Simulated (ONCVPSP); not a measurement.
What the settings do to the ONCV potential of plutonium

Base potential:

ONCVPSP 4.0.1 input, shortened (lines: element, Z, core and valence counts, functional; n l f; lmax; l rc ep ncon nbas qcut; lloc lpopt rc5 dvloc0; l nproj debl; icmod fcfact rcfact), PBE, fully relativistic:

```
  Pu 94.00   13    5        4      upf
    1    0    2.00
    2    0    2.00
    2    1    6.00
    3    0    2.00
    3    1    6.00
    3    2   10.00
    4    0    2.00
    4    1    6.00
    4    2   10.00
    4    3   14.00
    5    0    2.00
    5    1    6.00
    5    2   10.00
    5    3    6.00
    6    0    2.00
    6    1    6.00
    7    0    1.00
    7    1    1.00
    3
    0    2.70    0.00    4    8    5.50
    1    2.40    0.00    3    6    7.00
    2    2.20    0.19    4    7    3.90
    3    1.90    0.00    4    8    9.30
    4    5    1.55    4.00
    0    2    3.40
    1    2    1.70
    2    2    2.20
    3    2    0.70
    0    0.00    0.00
```

Open shells are filled in proportion to 2j + 1.

In the d channel the program set the typed energies aside and used 0.050, 2.250 Ha (j = l + 1/2; the other j can differ).

All-electron outer shells of the reference configuration (PBE, scalar-relativistic, ld1.x):

```csv
shell,level (eV),outermost node (bohr),outermost maximum (bohr)
5d,-107.46,0.41,0.76
6s,-50.58,0.75,1.29
6p,-23.94,0.85,1.56
7s,-4.79,1.69,3.43
5f,-3.48,0.42,0.99
7p,-1.67,2.17,5.05
```

Cutoffs, loose and tight: the cutoffs (Ha) at which the residual kinetic energy of the hardest occupied pseudo-wave falls to 1 and 0.1 mHa per electron. They do not see the model core or the augmentation charge, which bear on the density cutoff. Test errors are all-electron minus pseudo excitation energies from the reference, over the configurations 5f6 6s2 6p6 7s2 7p0; 5f6 6s2 6p6 7s1 7p0; 5f6 6s2 6p6 7s0 7p0; 5f6 6s2 6p6 6d1 7s0 7p0. A dash means not determined; rows that change the core or the reference have their own tests.

```csv
change,outcome,"cutoff, loose","cutoff, tight",bound ghosts,GHOST(+) flags above zero,largest test error (meV)
base,"generated, projector energies reset by the program",34 Ha,38 Ha,none,s,-5.8
"all radii scaled by about 0.79 (s 2.14, p 1.90, d 1.74, f 1.50 bohr); local potential polynomial inside 1.22 bohr (lpopt 5, dvloc0 4 Ha)","failed: ERROR pspot: first pseudo wave function has node, program will stop",–,–,–,–,–
"all radii scaled by about 0.85 (s 2.30, p 2.04, d 1.88, f 1.62 bohr); local potential polynomial inside 1.32 bohr (lpopt 5, dvloc0 4 Ha)","failed: ERROR pspot: first pseudo wave function has node, program will stop",–,–,–,–,–
"all radii scaled by about 0.94 (s 2.54, p 2.26, d 2.08, f 1.80 bohr); local potential polynomial inside 1.46 bohr (lpopt 5, dvloc0 4 Ha)","generated, projector energies reset by the program",35 Ha,39 Ha,none,"s, p3/2",-5.0
"all radii scaled by about 1.07 (s 2.90, p 2.58, d 2.36, f 2.04 bohr); local potential polynomial inside 1.66 bohr (lpopt 5, dvloc0 4 Ha)","generated, projector energies reset by the program",32 Ha,36 Ha,none,none,-6.3
"all radii scaled by about 1.17 (s 3.16, p 2.80, d 2.58, f 2.22 bohr); local potential polynomial inside 1.82 bohr (lpopt 5, dvloc0 4 Ha)","generated, projector energies reset by the program",29 Ha,33 Ha,none,none,-7.0
"all radii scaled by about 1.24 (s 3.36, p 2.98, d 2.74, f 2.36 bohr); local potential polynomial inside 1.92 bohr (lpopt 5, dvloc0 4 Ha)","generated, projector energies reset by the program",28 Ha,31 Ha,none,none,-7.3
"all radii scaled by about 1.30 (s 3.52, p 3.12, d 2.86, f 2.48 bohr); local potential polynomial inside 2.02 bohr (lpopt 5, dvloc0 4 Ha)","failed: ERROR pspot: first pseudo wave function has node, program will stop",–,–,–,–,–
```

Reading the sweep of the scale of all radii (base = 1) (base included, trends over the rows without a ghost): The loose cutoff falls from 35 Ha at 0.94 to 28 Ha at 1.24. A larger radius leaves more room for a smooth pseudo-wave, so fewer plane waves are needed; a smaller one forces it to follow the all-electron wave where it bends sharply. The median size of the test errors (rows with all tests solved) stays near 2.5 meV. The generation fails at 0.79, 0.85, 1.3.

Run times: 8 timed runs behind this (3 unconverged or failed) lasted 0.66 to 11 s of wall time each (median 9.7 s), on one thread (processor not recorded).
